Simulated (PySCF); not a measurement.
Cl2H2OSSi. Atoms are numbered in the order given.

```xyz
7

O      0.5475    -1.4063    -1.1718
Si     0.0802    -0.1999    -0.1607
S      1.6597     1.1813     0.0431
Cl    -1.6448     0.6352    -0.9143
Cl    -0.3385    -0.8827     1.7242
H     -0.1468    -1.9642    -1.5393
H      1.8041     1.3190    -1.2948
```

Geometry: PBE0-D3(BJ)/def2-SVP. This is a generated structure with no PubChem entry under its InChIKey; it may be hypothetical. The values are those of a single conformer.

All values below come from PBE/def2-TZVP run with PySCF.

Atomic charges (e):

```tsv
atom	meta-Löwdin	Mulliken
O1	-0.71	-0.44
Si2	1.02	0.57
S3	-0.26	-0.25
Cl4	-0.28	-0.20
Cl5	-0.26	-0.18
H6	0.36	0.32
H7	0.13	0.17
```

Computed Mayer and Wiberg (Löwdin basis) orders of the bonds:
```tsv
bond	Mayer	Wiberg
O1–Si2	1.28	1.74
Si2–S3	1.23	1.70
Si2–Cl4	1.18	1.83
Si2–Cl5	1.20	1.86
O1–H6	0.87	1.00
S3–H7	0.93	0.99
```
